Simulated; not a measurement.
All-electron atom: Yb47+ in [Ar] 3d5 (the NIST ground configuration). All-electron calculation, Dirac Kohn-Sham, BLYP, spin-unpolarised, spherical densities, point nucleus; open shells are shared between the two j in proportion to 2j + 1; speed of light set to 205.554 atomic units (1.5 times the physical value, a model run). Program: a radial shooting solver on a logarithmic mesh with Libxc functionals.

Normalised radial functions P(r) = r R(r) (large component), r in bohr:

```
   r/bohr * 2p1/2, o 3p1/2 (the largest magnitude, 3.58, reaches the edge; | marks zero, & curves that meet)
 0.001237                             &
 0.001384                             &
 0.001535                             &
 0.001717                             &
 0.001921                             &
 0.002131                             &
 0.002384                             o*
 0.002666                             o*
 0.002958                             o*
 0.003309                             o*
 0.003701                             |&
 0.004107                             |&
 0.004593                             |o*
 0.005097                             |o*
 0.005701                             |o*
 0.006377                             |o *
 0.007075                             | o*
 0.007914                             | o *
 0.008852                             | o *
 0.009822                             |  o *
  0.01099                             |  o  *
  0.01229                             |   o  *
  0.01363                             |   o   *
  0.01525                             |    o   *
  0.01692                             |    o    *
  0.01893                             |     o     *
  0.02117                             |      o      *
  0.02349                             |       o      *
  0.02628                             |        o       *
  0.02939                             |        o         *
  0.03261                             |         o          *
  0.03648                             |          o           *
  0.04047                             |          o            *
  0.04527                             |          o              *
  0.05063                             |          o               *
  0.05618                             |         o                *
  0.06284                             |       o                  *
  0.07029                             |     o                   *
  0.07799                             |   o                    *
  0.08724                             |o                     *
  0.09758                          o  |                   *
   0.1083                       o     |                *
   0.1211                   o         |             *
   0.1344                o            |          *
   0.1503             o               |       *
   0.1681           o                 |     *
   0.1865          o                  |   *
   0.2086           o                 | *
   0.2334            o                |*
    0.259              o              |*
   0.2896                 o           *
    0.324                    o        *
   0.3595                       o     *
   0.4021                         o   *
   0.4461                           o *
    0.499                            o*
   0.5582                            o*
   0.6193                             &
   0.6927                             &
```

2p1/2: eigenvalue -11964.5 eV, 0 radial nodes, <r> = 0.0734 bohr, 90 % of the charge inside 0.120 bohr. 3p1/2: eigenvalue -4412.0 eV, 1 radial node at r = 0.0899 bohr, <r> = 0.205 bohr, 90 % of the charge inside 0.304 bohr.

Cost: the calculation behind this took 0.07 s on one thread (processor not recorded).
